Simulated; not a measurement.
All-electron atom: Cm40.5+ in [Ar] 3d10 4s2 4p(up 3, down 2.5) 4d10 4f10 (fractional occupations, a model configuration).

All-electron calculation, scalar-relativistic Kohn-Sham, PBEsol, spin-polarised, spherical densities, finite nucleus; open shells are filled with parallel spins first (spin-orbit coupling, left out, can overturn this in heavy ions); Fermi nuclear charge, rms radius 5.8153 fm. Program: a radial shooting solver on a logarithmic mesh with Libxc functionals.

Energy parts (hartree):
| part | energy |
|---|---|
| total | -30254.6145 |
| kinetic | 36357.8138 |
| electron-nucleus | -73985.7269 |
| Hartree | 7813.3344 |
| exchange-correlation | -440.0358 |

Orbitals (lengths in bohr, moments of r in powers of bohr):
| orbital | occ. | eigenvalue (hartree) | <r> |
|---|---|---|---|
| 1s up | 1 | -4785.788 | 0.01281 |
| 1s down | 1 | -4785.765 | 0.01281 |
| 2s up | 1 | -955.8152 | 0.05371 |
| 2s down | 1 | -955.7908 | 0.05371 |
| 2p up | 3 | -792.7139 | 0.05063 |
| 2p down | 3 | -792.6843 | 0.05063 |
| 3s up | 1 | -285.8720 | 0.1383 |
| 3s down | 1 | -285.6348 | 0.1383 |
| 3p up | 3 | -240.9349 | 0.1433 |
| 3p down | 3 | -240.6803 | 0.1433 |
| 3d up | 5 | -204.5830 | 0.1305 |
| 3d down | 5 | -204.3798 | 0.1304 |
| 4s up | 1 | -112.5329 | 0.2915 |
| 4s down | 1 | -112.1721 | 0.2917 |
| 4p up | 3 | -97.30052 | 0.3122 |
| 4p down | 2.5 | -96.96459 | 0.3125 |
| 4d up | 5 | -83.18593 | 0.3172 |
| 4d down | 5 | -82.85539 | 0.3177 |
| 4f up | 7 | -69.19435 | 0.2991 |
| 4f down | 3 | -68.82136 | 0.2997 |

The highest occupied level is 4f down at -1872.7 eV. Spin moment in Bohr magnetons: 4.5. Summed over all electrons, <r^2> = 3.389 bohr^2, which gives a Langevin (diamagnetic) susceptibility term of -2.68 x 10^-6 cm^3/mol. The spin density at the nucleus is -113.4 e/bohr^3 (1s -28.4, 2s -15.8, 3s -182.1, 4s 112.9). The density falls to 0.001 e/bohr^3 at r = 0.97 bohr. The electron density at the nucleus is 9.619e+06 e/bohr^3 (large components only).

Cost: the calculation behind this needed 0.27 s of wall time on one thread (processor not recorded).
